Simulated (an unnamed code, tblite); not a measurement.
Removing and adding an electron: TiCp(NH2)3 (C₅H₁₁N₃Ti). The state is a singlet with charge 0. Geometry: B3LYP-D4/def2-SVP. The unnamed code, gas phase; energy differences of separate SCF runs; the oxidised species was run as a doublet alone; the reduced species was run as a doublet alone.

```xyz
20

Ti    0.348    0.258   -0.424
C    -1.842   -0.359    0.380
C    -1.249    0.480    1.366
C    -0.134   -0.201    1.906
C    -0.031   -1.461    1.252
C    -1.098   -1.564    0.327
H    -2.705   -0.107   -0.234
H    -1.584    1.480    1.633
H     0.555    0.186    2.655
H     0.739   -2.211    1.426
H    -1.277   -2.399   -0.347
N     2.207    0.035   -0.128
H     2.849    0.789   -0.359
H     2.699   -0.693    0.383
N     0.225    2.132   -0.683
H     0.128    2.860    0.021
H     0.064    2.523   -1.608
N     0.059   -0.394   -2.180
H     0.841   -0.578   -2.805
H    -0.794   -0.777   -2.580
```

The xTB rows come from tblite. B3LYP takes the VWN-RPA correlation. HOMO above LUMO, or a gap near zero within one spin, warns that the state may not be the lowest or that an electron is smeared out.

| level | −HOMO (eV) | vertical IE (eV) | −LUMO (eV) | vertical EA (eV) | HOMO–LUMO gap (eV) | IE − EA (eV) | remarks |
| --- | --- | --- | --- | --- | --- | --- | --- |
| GFN1-xTB | 10.46 | 13.06 | 8.35 | 5.65 | 2.11 | 7.41 | – |
| GFN2-xTB | 9.25 | 11.90 | 6.75 | 3.94 | 2.49 | 7.96 | – |
| PBE-D4/def2-SVP | 4.93 | – | 1.19 | -1.05 | 3.73 | – | HOMO above zero (-1 doublet), gap within one spin near zero (-1 doublet) |
| PBE-D4/def2-TZVP | 5.29 | 7.82 | 1.51 | – | 3.78 | – | gap within one spin near zero (+1 doublet) |
| B3LYP-D4/def2-TZVP | 6.26 | 8.12 | 0.79 | – | 5.47 | – | – |
| PBE0-D4/def2-SVP | 6.25 | – | 0.29 | -1.10 | 5.97 | – | HOMO above zero (-1 doublet) |
| PBE0-D4/def2-TZVP | 6.48 | 8.13 | 0.51 | – | 5.97 | – | – |

   A HOMO above zero means that the electron is unbound at that level or that self-interaction error raises the level; the energy of removing that electron tells which. Raw xTB energy differences between charge states are shifted by several eV; the methods need an empirical correction for them. Sets without diffuse functions give affinities that are too small. A negative affinity means that the extra electron isn't bound; its size then hangs on the basis.

Wall-clock times with 20 atoms in the input: PBE-D4/def2-SVP single point in the unnamed code (2 runs), 4.1 to 21 s each on 4 threads; PBE-D4/def2-TZVP single point in the unnamed code (2 runs), 8 to 22 s each on 4 threads; PBE0-D4/def2-SVP single point in the unnamed code (2 runs), 6 to 39 s each on 4 threads; B3LYP-D4/def2-TZVP single point in the unnamed code (2 runs), 21 to 45 s each on 4 threads; PBE0-D4/def2-TZVP single point in the unnamed code (2 runs), 14 to 63 s each on 4 threads. They ran on Arm Neoverse V1. The hosts were shared, and the unnamed code was a development build.
